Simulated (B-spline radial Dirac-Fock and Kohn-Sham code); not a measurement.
**Ionisation energies of plutonium ions, computed and tabulated**

Method: multi-electron Dirac-Fock with separately optimised hole states, Breit and Lamb-shift corrections added in first order. Computed with a B-spline atomic structure program. Each value is the difference of the configuration-average energies of two neighbouring ions in their tabulated ground configurations. No correlation. NIST's values refer to the lowest levels; many for high charge states are themselves semi-empirical or theoretical. Where a p, d or f shell is open in either ion the computed value averages over both j values and all terms, while the table refers to the lowest levels; that difference holds spin-orbit splitting (largest in heavy or highly charged ions), term energies where several electrons share open shells, and correlation, and it can reach 10 % or more.

```csv
ion,configuration,computed (eV),NIST (eV),kind,NIST − computed (eV)
Pu⁶⁸⁺,[Ar] 3d8,8265.1,8170 ± 50,theoretical,-95.07
Pu⁶⁹⁺,[Ar] 3d7,8445.7,8360 ± 50,theoretical,-85.74
Pu⁷⁰⁺,[Ar] 3d6,8628.0,8540 ± 60,theoretical,-88.02
Pu⁷¹⁺,[Ar] 3d5,8811.9,8710 ± 60,theoretical,-101.90
Pu⁷²⁺,[Ar] 3d4,8997.4,9130 ± 70,theoretical,+132.61
Pu⁷³⁺,[Ar] 3d3,9184.5,9310 ± 90,theoretical,+125.52
Pu⁷⁴⁺,[Ar] 3d2,9373.2,9520 ± 90,theoretical,+146.83
Pu⁷⁵⁺,[Ar] 3d1,9563.5,9700 ± 100,theoretical,+136.53
Pu⁷⁶⁺,[Ne] 3s2 3p6,10607.4,10230 ± 110,theoretical,-377.42
Pu⁷⁷⁺,[Ne] 3s2 3p5,10778.8,10390 ± 120,theoretical,-388.83
Pu⁷⁸⁺,[Ne] 3s2 3p4,10951.3,10570 ± 120,theoretical,-381.28
Pu⁷⁹⁺,[Ne] 3s2 3p3,11124.8,10730 ± 140,theoretical,-394.75
Pu⁸⁰⁺,[Ne] 3s2 3p2,11299.3,12060 ± 150,theoretical,+760.74
Pu⁸¹⁺,[Ne] 3s2 3p1,11474.8,12260 ± 160,theoretical,+785.20
Pu⁸²⁺,[Ne] 3s2,12656.5,12660 ± 170,theoretical,+3.48
Pu⁸³⁺,[Ne] 3s1,12841.6,12840 ± 190,theoretical,-1.58
Pu⁸⁴⁺,[He] 2s2 2p6,27933.9,26480 ± 200,theoretical,-1453.92
Pu⁸⁵⁺,[He] 2s2 2p5,28409.7,26920 ± 220,theoretical,-1489.72
Pu⁸⁶⁺,[He] 2s2 2p4,28889.4,27400 ± 240,theoretical,-1489.35
Pu⁸⁷⁺,[He] 2s2 2p3,29372.8,27840 ± 250,theoretical,-1532.83
Pu⁸⁸⁺,[He] 2s2 2p2,29860.2,32800 ± 300,theoretical,+2939.83
Pu⁸⁹⁺,[He] 2s2 2p1,30351.4,33400 ± 300,theoretical,+3048.62
Pu⁹²⁺,1s2,136294.8,136305.1 ± 2.4,theoretical,+10.31
Pu⁹³⁺,1s1,138638.9,138640.2 ± 2.5,theoretical,+1.25
```
